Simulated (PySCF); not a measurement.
# Structure and vertical S1–T1 gap

Level of theory: TDA PBE0/aug-cc-pVDZ excited states, vertical, gas phase in PySCF 2.14.0. Geometry: GFN2-xTB.

Each molecule in one low-energy conformer.

Question: Order by vertical S1–T1 gap, lowest first.
A. Nc1cccnc1
B. Fc1cccnc1
C. CSc1cccnc1

Answer: B (0.76 eV), C (0.90 eV), A (1.19 eV).

All values:
| molecule | change | S1 (eV) | S1 from | f(S1) | T1 (eV) | T1 from | S1 − T1 (eV) | S0–T1 spin-orbit coupling (cm⁻¹) | S1–T1 spin-orbit coupling (cm⁻¹) |
| --- | --- | --- | --- | --- | --- | --- | --- | --- | --- |
| Fc1cccnc1 | H replaced by F | 4.93 | HOMO−1→LUMO | 0.005 | 4.18 | HOMO−1→LUMO | 0.76 | 23.02 | 0.28 |
| CSc1cccnc1 | H replaced by SCH3 | 4.58 | HOMO→LUMO | 0.049 | 3.69 | HOMO→LUMO | 0.90 | 0.63 | 0.13 |
| Nc1cccnc1 | H replaced by NH2 | 4.81 | HOMO→LUMO | 0.073 | 3.63 | HOMO→LUMO | 1.19 | 0.98 | 0.08 |

Cost: 3 timed runs behind this (inputs of 11 to 15 atoms) took 32 to 54 s of wall time each, on one thread of various Arm Neoverse processors. The hosts were shared with other jobs.
